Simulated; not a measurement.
The same path of BrH + Ge2H6 (10 atoms, charge 0, multiplicity 1) was run 3 times with different band settings. Lost on the way: Ge1–Ge2, Br9–H10. Made: Ge1–Br9, Ge2–H10.

Computed with RKS B3LYP-D4/def2-SVP.

Relaxed end points:

```xyz
10
Properties=species:S:1:pos:R:3
Ge 0.293 -0.014 0.130
Ge 0.300 0.011 2.571
H -1.055 -0.489 3.127
H 1.397 -0.917 3.135
H 0.529 1.436 3.116
H 1.751 -0.029 -0.379
H -0.414 1.239 -0.420
H -0.425 -1.276 -0.387
Br -3.654 0.235 1.022
H -2.824 -0.195 2.107
```

```xyz
10
Properties=species:S:1:pos:R:3
Ge -0.494 0.229 -0.681
Ge -0.159 -0.299 3.440
H -0.486 -0.680 4.897
H 1.081 -1.086 2.974
H 0.135 1.210 3.355
H 0.536 0.878 0.258
H -0.225 0.600 -2.149
H -0.547 -1.294 -0.487
Br -2.590 1.085 -0.119
H -1.354 -0.643 2.535
```

Common settings: spring 5.0 eV/Å²; start path through a guess of the saddle point; force threshold 0.05 eV/Å; iteration limit 60; end points relaxed.

| run | movable images | climbing image | optimiser |
| --- | --- | --- | --- |
| 1 | 7 | yes | quadratic models (default) |
| 2 | 6 | no | quadratic models (default) |
| 3 | 7 | yes | fire |

(1) What does each run give, and how far can it be trusted?

Results:

(1) Run 1: converged after 23 iterations, highest image 1.823 eV above the first end. Neighbouring images differ by up to 1.3 eV, so the band resolves the path poorly. A vibrational analysis at the climbing image gives one clearly imaginary mode, 740i cm⁻¹: a first-order saddle point.
Run 2: converged after 57 iterations, highest image 0.011 eV above the first end. A structure lower than the last end lies on the path between it and the top, so the climb from that side starts below the end, which may itself be a saddle point or a shallow side well. No image climbed, so the highest image needn't sit at the top of the path. A band with more images between the same ends climbed to 1.82 eV, so this one has probably stepped over the top.
Run 3: converged after 48 iterations, highest image 1.843 eV above the first end. The order of the point at the top wasn't checked.
The orbitals stay closed-shell, which can raise the energy where a bond breaks towards radicals; this wasn't checked here.

Wall-clock times: B3LYP-D4/def2-SVP relaxation (2 runs, 10 atoms), 18 s each; B3LYP-D4/def2-SVP vibrational analysis, 1.9 min; B3LYP-D4/def2-SVP path search (3 runs, 10 atoms), 7.3 to 15 min each. They ran on 4 threads of Arm Neoverse V1. Launch command: `dft run input.yaml --threads 4 --pin off --max-ram 5120MiB --backend cpu --events-out ev --progress --plain --runs-dir out`. The times give a sense of scale, and aren't a controlled comparison. The hosts were shared, so the times are rough. The program was a development build.
